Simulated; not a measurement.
Reactions of `CO[SiH](C)[SiH3]`.

Calculated with an electronic-structure code (gas phase, PBE0-D4/def2-TZVP geometries, no zero-point term in ΔE). CCSD(T)/CBS adds triple-zeta CCSD(T) − MP2 to the extrapolated MP2 energy (def2 sets, frozen cores). This one scheme is used for every species. Functionals use def2-TZVPP. Triplets are unrestricted, without spin–orbit coupling. Elements past krypton have def2 core potentials. For Sb outer-core shells are correlated without core-valence functions, which leaves a few kJ/mol of doubt a bond. Each species was taken in one conformer, which may not be the lowest.

```tsv
reaction	CCSD(T)/CBS(def2) (kJ/mol)
`CO[SiH](C)[SiH3]` → `CO[SiH2][SiH3]` + `[CH2]` (triplet)	482
`CO[SiH](C)[SiH3]` + `CBF` → `CB(F)[SiH3]` + `CO[SiH2]C`	23
`CO[SiH](C)[SiH3]` + `CCCC(C)CC` → `CCCC(C)(C)CC` + `C[SiH](O)[SiH3]`	-62
`CO[SiH](C)[SiH3]` + orthosilicic acid → `CO[SiH](C)O[Si](O)(O)O` + SiH₄	-143
`CO[SiH](C)[SiH3]` + HCl → `CO[SiH]([SiH3])Cl` + CH₄	?
`CO[SiH](C)[SiH3]` + `CB(C)Cl` → `CO[SiH](C)Cl` + `CB(C)[SiH3]`	1
`CO[SiH](C)[SiH3]` + `[NH2][SbH2]` → `[SiH3][NH][SbH2]` + `CO[SiH2]C`	?
`CO[SiH](C)[SiH3]` + `C[SiH](O)[SiH3]` → `C[SiH]([SiH3])[SiH3]` + `CO[SiH](C)O`	?
`CO[SiH](C)[SiH3]` → `CO[SiH2]C` + `[SiH2]`	231
`CO[SiH](C)[SiH3]` + `C1NCS1` → `CN1CSC1` + `CO[SiH2][SiH3]`	58
```

**Question.** Fill in the missing values. (An estimate is asked.)

**Answer.** Computed: `CO[SiH](C)[SiH3]` + HCl → `CO[SiH]([SiH3])Cl` + CH₄: -115.6 kJ/mol; `CO[SiH](C)[SiH3]` + `[NH2][SbH2]` → `[SiH3][NH][SbH2]` + `CO[SiH2]C`: -62.9 kJ/mol; `CO[SiH](C)[SiH3]` + `C[SiH](O)[SiH3]` → `C[SiH]([SiH3])[SiH3]` + `CO[SiH](C)O`: -42.3 kJ/mol.

Largest T1 diagnostic: 0.014, for `[SiH2]`.

Wall-clock times of runs on species here (2 to 26 atoms): PBE0-D4/def2-TZVPP single point (25 runs), 0.2 to 13 s each on 2 to 6 threads, plus one NVIDIA H100 GPU for 5 of the runs; PBE0-D4/def2-TZVP vibrational analysis (19 runs), 0.9 s to 4.1 min each on 2 to 4 threads. They ran on various AMD EPYC, Arm Neoverse and Intel Xeon processors (where recorded). Some hosts and some GPUs were shared, so the times are rough. The program was a development build.
